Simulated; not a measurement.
Input for In(H)(F)2(HOMe) (CH5F2InO), SMILES CO.[F][InH][F] (of its parts, which are bonded in the computed structure), neutral, multiplicity 1, PBE/def2-SVPD. Geometry optimised at r2SCAN-D4/def2-SVP. The structure was generated by enumeration; whether it is a known compound was not checked. The def2 effective core potentials stand for the cores of In; spin–orbit coupling is left out.

Input:
```yaml
crystal:
  periodic: [false, false, false]
  atoms:
    - {symbol: In, position_ang: [-0.60658511, 0.32747525, 0.02360403]}
    - {symbol: H, position_ang: [-2.22885115, 0.23406626, 0.48921460]}
    - {symbol: F, position_ang: [0.84508300, 1.29190195, 0.94161691]}
    - {symbol: F, position_ang: [0.05651207, 0.07106184, -1.85005973]}
    - {symbol: C, position_ang: [1.87915393, -1.60458308, 0.75397071]}
    - {symbol: O, position_ang: [0.64974056, -1.58686011, 0.00852984]}
    - {symbol: H, position_ang: [2.58217613, -2.31190321, 0.28935919]}
    - {symbol: H, position_ang: [1.63737241, -1.95757237, 1.76491345]}
    - {symbol: H, position_ang: [2.31348314, -0.59554394, 0.81765333]}
    - {symbol: H, position_ang: [0.83128620, -1.35962845, -0.93381523]}
basis:
  gaussian:
    orbitals: def2-SVPD
hamiltonian:
  xc: {name: PBE}
```

Program output:

```
WARN dft: RAYON_NUM_THREADS=1 ignored (pool sized by the plan → 1); use --threads N
Functional definition: PBE
integrals: 0.10 GiB planned
1397 factors; their error is unknown
mean field: 0.64 GiB planned
mean field evaluation 1: about -13749.3604 eV, gradient 7.7e1 eV
mean field evaluation 2: about -13682.1845 eV, gradient 2.1e2 eV
mean field evaluation 4: about -13759.7071 eV, gradient 1.6e1 eV
mean field evaluation 8: about -13760.1582 eV, gradient 3.1e-1 eV
mean field evaluation 16: about -13760.1087 eV, gradient 2.4e-4 eV
mean field -13760.10866640 eV, -505.6746665535 hartree, gradient 6.2e-5 eV, S^2 0.000000; 0 other end points of the search recorded, 0 dependent functions left out
reference -13760.10871752 eV, -505.6746684322 hartree; 29, 29 occupied and 132, 132 virtual orbitals, 1397 factors
Total energy: -13760.10871752 eV, -505.6746684322 hartree
```

The calculation finished and met its thresholds.

Cost: around 4 core-seconds (rough).
